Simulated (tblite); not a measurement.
Compound: CH3N2OSi (doublet state).
Atom-mapped SMILES: `[N:1]#[C:2][Si@H:3]([NH2:4])[O:5]` (hydrogens: H6 on Si3; H7, H8 on N4)

A start from a force field or distance geometry was refined with GFN2-xTB geometry optimisation, gas phase (tblite 0.8.0). Values at the start:

```tsv
coordinate	start
N1≡C2	1.190 Å
C2–Si3	1.811 Å
Si3–N4	1.776 Å
Si3–O5	1.730 Å
Si3–H6	1.458 Å
N4–H7	1.060 Å
N4–H8	1.032 Å
N1–C2–Si3	179.3°
C2–Si3–N4	110.2°
C2–Si3–O5	107.2°
N4–Si3–O5	107.3°
```

Q: How do these coordinates change at the GFN2-xTB level?

A: 
```csv
coordinate,GFN2-xTB (Å or °),change
Si3–O5,1.516,-0.214
C2–Si3,1.929,+0.118
N4–H7,1.005,-0.055
N1≡C2,1.137,-0.053
Si3–N4,1.740,-0.036
N4–H8,1.005,-0.027
Si3–H6,1.479,+0.021
C2–Si3–N4,94.8,-15.4
N4–Si3–O5,122.2,+14.9
C2–Si3–O5,114.1,+6.9
N1–C2–Si3,177.0,-2.3
```

The energy falls by 1.422 eV over 62 L-BFGS steps, the largest force on an atom goes from 7.04 to 0.010 eV/Å, and the atoms move by 0.567 Å rms after alignment. The bond that changes most is Si3–O5 (ends: silicon bonded to C, N, O and H; oxygen bonded to Si), which shortens by 0.214 Å. Bonds longer at the end by more than 0.005 Å: 2 of 7; shorter: 5. Among the dihedrals that turn most is H6–Si3–N4–H8, from 10° to 139°. Rotational constants go from 6289, 2942, 2228 to 6476, 3107, 2285 MHz.

Time: 0.2 s wall. Hardware: an Arm Neoverse V2 with one thread (shared host).

Its GFN2-xTB frequencies are all real (lowest 107 cm⁻¹).

One conformer stands for the species.

These are computed values.
